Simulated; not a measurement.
Start from `O=C=[N][SnH3]` and change one atom or group to get `O=C=N[SiH2]F`.

PBE0-D4/def2-TZVP geometries, multiplicity 1. Each molecule was computed in one conformer, which needn't be the lowest.

Elements past krypton have def2 core potentials.

| property | `O=C=[N][SnH3]` |
| --- | --- |
| LUMO energy (B3LYP/def2-TZVPP) / eV | -0.95 |
| HOMO–LUMO gap (B3LYP/def2-TZVPP) / eV | 7.02 |
| HOMO–LUMO gap (PBE0/def2-TZVPP) / eV | 7.51 |
| size of the dipole moment (PBE/def2-TZVPP) / D | 3.39 |
| size of the dipole moment (ωB97M-V/def2-TZVPP) / D | 3.58 |
| HOMO–LUMO gap (ωB97M-V/def2-TZVPP) / eV | 11.22 |

**Question.** What does the change do to each property? (An estimate is asked.)

**Answer.** The calculation gave: 
| property | `O=C=N[SiH2]F` | shift |
| --- | --- | --- |
| LUMO energy (B3LYP/def2-TZVPP) / eV | -0.56 | 0.39 |
| HOMO–LUMO gap (B3LYP/def2-TZVPP) / eV | 8.16 | 1.14 |
| HOMO–LUMO gap (PBE0/def2-TZVPP) / eV | 8.63 | 1.12 |
| size of the dipole moment (PBE/def2-TZVPP) / D | 1.62 | -1.77 |
| size of the dipole moment (ωB97M-V/def2-TZVPP) / D | 1.71 | -1.87 |
| HOMO–LUMO gap (ωB97M-V/def2-TZVPP) / eV | 12.72 | 1.50 |

With PBE0 the HOMO falls by 0.74 eV and the LUMO rises by 0.38 eV, so the gap widens by about 1.12 eV. PBE moves the HOMO by -0.73 eV and ωB97M-V by -0.72 eV. Dipoles are sizes alone; their direction can turn.

B3LYP here is the variant with VWN-RPA as its local correlation; programs differ in this.

Positive LUMOs are unbound, so they and the gaps depend on the basis.

Wall times of runs on species here (7 atoms): PBE0-D4/def2-TZVPP single point (2 runs), 1.3 to 3 s each; B97M-V/def2-TZVPP single point (2 runs), 3.9 to 6 s each; wB97M-V/def2-TZVPP single point (2 runs), 6 to 9 s each; PBE0-D4/def2-TZVP relaxation (2 runs), 15 to 51 s each; PBE0-D4/def2-TZVP vibrational analysis (2 runs), 49 to 87 s each. They ran on 2 to 4 threads of Arm Neoverse V2 (where recorded). Some hosts were shared, so the times are rough. The program was a development build.
